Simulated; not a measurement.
`N=[C](N)[InH2]` + `[SiH3][SeH]` → `N=C(N)[Se][SiH3]` + `[InH3]`  (substitution at a C–In bond)

Isolated molecules relaxed with PBE0-D4/def2-TZVP; ΔE leaves out vibrations. CCSD(T)/CBS is the MP2 limit (def2-TZVPP, def2-QZVPP) plus CCSD(T) − MP2 in def2-TZVPP, frozen cores. Functionals use def2-TZVPP. B3LYP here is the variant with VWN-RPA as its local correlation; programs differ in this. Elements past krypton have def2 core potentials. For In, Se outer-core shells are correlated without core-valence functions, which leaves a few kJ/mol of doubt a bond. Scalar relativity is left out up to krypton. One conformer a species, not always the lowest.

```csv
level,ΔE (kJ/mol),difference from CCSD(T)/CBS
PBE-D4,0.9,-12.1
r2SCAN-D4,0.4,-12.6
PBE0-D4,1.6,-11.4
B3LYP-D4,3.5,-9.5
ωB97X-V,6.4,-6.6
ωB97M-V,6.7,-6.3
B2PLYP,9.4,-3.6
PBE,6.0,-7.0
r2SCAN,1.9,-11.1
B3LYP,11.7,-1.3
HF/def2-TZVPP,13.7,0.7
CCSD(T)/def2-TZVPP,8.5,-4.5
MP2/def2-QZVPP,8.0,-5.0
SCS-MP2/def2-QZVPP,10.1,-2.9
HF/CBS(def2),15.3,2.3
CCSD/CBS(def2),15.5,2.5
CCSD(T)/CBS,13.0,0
```

Largest T1 diagnostic among the species: 0.015.

In def2-TZVPP, CCSD(T) changes the Hartree–Fock value by −5.2 kJ/mol (the triples alone add −2.5 kJ/mol) and MP2 changes it by −8.8 kJ/mol. The D4 term adds −8.2 kJ/mol with B3LYP and −4.5 kJ/mol with PBE0; it sums over pairs of atoms, weighted by their polarisabilities, and B3LYP, whose exchange is more repulsive, gets the larger term.

CCSD(T)/CBS has its own doubt, a few kJ/mol and more with outer-core shells, so smaller differences from it don't rank the levels.

Wall-clock times of runs on species here (4 to 11 atoms): PBE-D4/def2-TZVPP single point (4 runs), 1.1 to 11 s each; r2SCAN-D4/def2-TZVPP single point (4 runs), 2 to 17 s each; MP2/def2-QZVPP single point (3 runs), 7.5 to 68 s each; CCSD(T)/def2-TZVPP single point (4 runs), 3.8 s to 7 min each. They ran on 2 to 4 threads of Arm Neoverse V1 or Intel Xeon at 2.5 GHz (where recorded). Some hosts were shared with other jobs. The program was a development build.
